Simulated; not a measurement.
`[BH2][AlH][OH]` + `C=C(O)F` → `C=[C](F)[AlH][OH]` + `BO`  (formal exchange of groups at the Al–B bond)

Program: an electronic-structure code. Geometries: PBE0-D4/def2-TZVP. ΔE: electronic, gas phase. CBS: MP2 limit from def2 TZ/QZ plus the TZ coupled-cluster correction, frozen cores. This one scheme is used for every species. Functionals use def2-TZVPP. One conformer a species, not always the lowest.

`[BH2][AlH][OH]`:

Z-matrix (Å, degrees):
```
B
Al 1 2.121
H 1 1.199 2 122.7
H 1 1.199 2 122.7 3 -178.8
O 2 1.703 1 116.4 3 -90.7
H 2 1.595 1 125.1 3 89.3
H 5 0.956 2 123.0 1 179.9
```

`C=C(O)F`:

Z-matrix (Å, degrees):
```
C
C 1 1.320
H 1 1.078 2 119.7
H 1 1.079 2 119.7 3 180.0
O 2 1.334 1 126.3 3 -179.9
F 2 1.338 1 122.1 3 0.0
H 5 0.963 2 108.9 1 -179.7
```

`C=[C](F)[AlH][OH]`:

Cartesian coordinates in Å:
```
C -0.184 -1.337 0.994
C -0.746 -0.663 -0.002
F -1.925 -1.124 -0.503
Al -0.006 0.953 -0.812
O 1.460 1.435 -0.113
H 0.754 -0.983 1.404
H -0.632 -2.233 1.414
H -0.681 1.750 -1.996
H 1.959 2.202 -0.386
```

`BO`:

Z-matrix (Å, degrees):
```
B
O 1 1.348
H 1 1.196 2 116.8
H 1 1.202 2 120.7 3 -180.0
H 2 0.961 1 113.5 3 180.0
```

CCSD(T)/CBS gives -2.36 eV.

Another level gave -2.33 eV. Which?
A. BHLYP-D4/def2-TZVPP
B. r2SCANh/def2-TZVPP
C. revPBE/def2-TZVPP
D. BLYP-D4/def2-TZVPP

A. BHLYP-D4 -2.33, r2SCANh -2.26, BLYP-D4 -2.37, revPBE -2.19 eV.

Largest T1 diagnostic among the species: 0.014.

Leaving LDA and LC-ωPBE aside and taking each functional with its dispersion term where it has one, the values spread over 0.18 eV, from BLYP-D4 to PBE0-D4. At CCSD(T), def2-SVP lies +0.04 eV from the extrapolated value and def2-TZVPP +0.03 eV. From BLYP to BHLYP (50 % exact exchange), in def2-TZVPP and without D4, ΔE moves by +0.04 eV.

CCSD(T)/CBS has its own doubt, a few kJ/mol and more with outer-core shells, so smaller differences from it don't rank the levels.

Wall-clock times of runs on species here (5 to 9 atoms): CCSD(T)/def2-SVP single point (4 runs), 0.3 to 3.1 s each; BLYP-D4/def2-TZVPP single point (4 runs), 0.65 to 1.6 s each; PBE0-D4/def2-TZVPP single point (4 runs), 0.65 to 2.3 s each; BHLYP-D4/def2-TZVPP single point (4 runs), 0.66 to 2.3 s each; CCSD(T)/def2-TZVPP single point (4 runs), 2.5 to 71 s each; PBE0-D4/def2-TZVP vibrational analysis (4 runs), 13 s to 1.7 min each. They ran on 2 threads of various Arm Neoverse and Intel Xeon processors (where recorded). Some hosts were shared, so the times are rough. The program was a development build.
